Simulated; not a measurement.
Results of a calculation; reference values are marked as such.
Np II, configuration [Rn] 5f5 6d1 (not the ground configuration).

Level of theory: Dirac Kohn-Sham, PBEsol, spin-unpolarised, spherical densities, finite nucleus; open shells are shared between the two j in proportion to 2j + 1; Fermi nuclear charge, rms radius 5.7436 fm (a radial shooting solver on a logarithmic mesh with Libxc functionals).

Energy parts (eV):
total: -785121.95
kinetic: 965547.55
electron-nucleus: -2029892.54
Hartree: 292314.76
exchange-correlation: -13091.72

Orbitals (lengths in bohr, moments of r in powers of bohr; <r^-3> diverges for s and p1/2; r(max) is where P^2 peaks):
| orbital | occ. | eigenvalue (eV) | <1/r> | <r^4> | r(max) | <r^-3> |
|---|---|---|---|---|---|---|
| 1s1/2 | 2 | -118698.8 | 124.8 | 1.855e-07 | 0.007975 | - |
| 2s1/2 | 2 | -22263.58 | 31.64 | 0.00002502 | 0.04779 | - |
| 2p1/2 | 2 | -21501.80 | 31.63 | 0.00001423 | 0.03398 | - |
| 2p3/2 | 4 | -17465.23 | 23.07 | 0.00002735 | 0.04304 | 36740 |
| 3s1/2 | 2 | -5641.324 | 11.50 | 0.0008893 | 0.1349 | - |
| 3p1/2 | 2 | -5289.063 | 11.42 | 0.0007512 | 0.1247 | - |
| 3p3/2 | 4 | -4356.464 | 9.157 | 0.001209 | 0.1427 | 9154 |
| 3d3/2 | 4 | -3791.061 | 9.061 | 0.0007629 | 0.1096 | 1631 |
| 3d5/2 | 6 | -3602.836 | 8.609 | 0.0008738 | 0.1144 | 1247 |
| 4s1/2 | 2 | -1447.609 | 4.934 | 0.01796 | 0.3001 | - |
| 4p1/2 | 2 | -1287.314 | 4.827 | 0.01821 | 0.2958 | - |
| 4p3/2 | 4 | -1042.761 | 4.048 | 0.02804 | 0.3306 | 2429 |
| 4d3/2 | 4 | -785.5083 | 3.870 | 0.02925 | 0.3182 | 407.0 |
| 4d5/2 | 6 | -740.6547 | 3.711 | 0.03294 | 0.3281 | 302.7 |
| 4f5/2 | 6 | -402.2765 | 3.449 | 0.03451 | 0.2783 | 75.20 |
| 4f7/2 | 8 | -390.4774 | 3.389 | 0.03655 | 0.2826 | 70.28 |
| 5s1/2 | 2 | -324.6109 | 2.197 | 0.3207 | 0.6219 | - |
| 5p1/2 | 2 | -261.6555 | 2.087 | 0.3833 | 0.6389 | - |
| 5p3/2 | 4 | -202.9328 | 1.796 | 0.5975 | 0.7111 | 580.5 |
| 5d3/2 | 4 | -110.3493 | 1.572 | 1.014 | 0.7669 | 80.53 |
| 5d5/2 | 6 | -101.6393 | 1.512 | 1.160 | 0.7906 | 58.97 |
| 5f5/2 | 2.14286 | -6.8015 | 0.9296 | 21.77 | 1.023 | 5.994 |
| 5f7/2 | 2.85714 | -5.9235 | 0.8956 | 28.51 | 1.045 | 5.341 |
| 6s1/2 | 2 | -51.8576 | 0.9164 | 8.107 | 1.327 | - |
| 6p1/2 | 2 | -33.8788 | 0.8063 | 13.62 | 1.450 | - |
| 6p3/2 | 4 | -24.7426 | 0.6811 | 24.86 | 1.656 | 85.23 |
| 6d3/2 | 0.4 | -6.4942 | 0.4162 | 230.4 | 2.370 | 4.778 |
| 6d5/2 | 0.6 | -5.9999 | 0.3923 | 288.9 | 2.499 | 3.258 |

The highest occupied level is 5f7/2 at -5.923 eV. The electron density at the nucleus is 6.745e+06 e/bohr^3.

Run time: the run behind this took 0.23 s (wall time) on one thread (processor not recorded).
